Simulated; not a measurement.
Isolated molecules relaxed with PBE0-D4/def2-TZVP; ΔE leaves out vibrations. CCSD(T)/CBS adds triple-zeta CCSD(T) − MP2 to the extrapolated MP2 energy (def2 sets, frozen cores). Functionals use def2-TZVPP. B3LYP here is the variant with VWN-RPA as its local correlation; programs differ in this. One conformer a species, not always the lowest.

Reaction (isomerisation): `O=C[SiH2][SiH2][SiH3]` → `[SiH3][SiH]1OC[SiH2]1`

`O=C[SiH2][SiH2][SiH3]`:

Z-matrix (Å, degrees):
```
Si
C 1 1.932
Si 1 2.336 2 107.5
H 1 1.490 2 108.8 3 125.4
H 1 1.491 2 105.6 3 -119.1
O 2 1.206 1 121.3 3 21.9
H 2 1.116 1 119.6 3 -159.3
Si 3 2.343 1 110.1 2 -39.6
H 3 1.490 1 108.9 2 81.8
H 3 1.490 1 108.3 2 -160.8
H 8 1.486 3 110.0 1 -40.1
H 8 1.482 3 110.6 1 82.0
H 8 1.490 3 108.7 1 -158.6
```

`[SiH3][SiH]1OC[SiH2]1`:

```xyz
13

Si    1.569   -1.858    0.395
Si    0.761    0.172   -0.450
O     0.379    1.280    0.753
C    -1.025    1.586    0.609
Si   -1.506    0.464   -0.883
H     1.775   -2.798   -0.741
H     0.579   -2.452    1.334
H     2.863   -1.682    1.109
H     1.750    0.725   -1.422
H    -1.149    2.656    0.418
H    -1.550    1.345    1.539
H    -1.976    1.185   -2.096
H    -2.471   -0.623   -0.565
```

CCSD(T)/CBS gives -83.5 kJ/mol.

Another level gave -71.8 kJ/mol. Which?
A. MP2/def2-TZVPP
B. SCS-MP2/def2-TZVPP
C. HF/def2-TZVPP
D. B3LYP-D4/def2-TZVPP

D. B3LYP-D4 -71.8, SCS-MP2/def2-TZVPP -80.5, HF/def2-TZVPP -66.2, MP2/def2-TZVPP -89.4 kJ/mol.

Largest T1 diagnostic among the species: 0.016.

From PBE to PBE0 (25 % exact exchange), in def2-TZVPP and without D4, ΔE moves by −11.4 kJ/mol. In def2-TZVPP, CCSD(T) changes the Hartree–Fock value by −11.3 kJ/mol (the triples alone add +1.3 kJ/mol) and MP2 changes it by −23.1 kJ/mol.

CCSD(T)/CBS has its own doubt, a few kJ/mol and more with outer-core shells, so smaller differences from it don't rank the levels.

Wall times of runs on species here (13 atoms): PBE0-D4/def2-TZVPP single point (2 runs), 4.8 to 5.5 s each; B3LYP-D4/def2-TZVPP single point (2 runs), 8 to 8.5 s each; PBE0-D4/def2-TZVP relaxation (2 runs), 49 s to 2.3 min each; PBE0-D4/def2-TZVP vibrational analysis, 2.5 min; CCSD(T)/def2-TZVPP single point (2 runs), 4.7 to 5.5 min each. They ran on 4 threads of Arm Neoverse V1 (where recorded). Some hosts were shared with other jobs. The program was a development build.
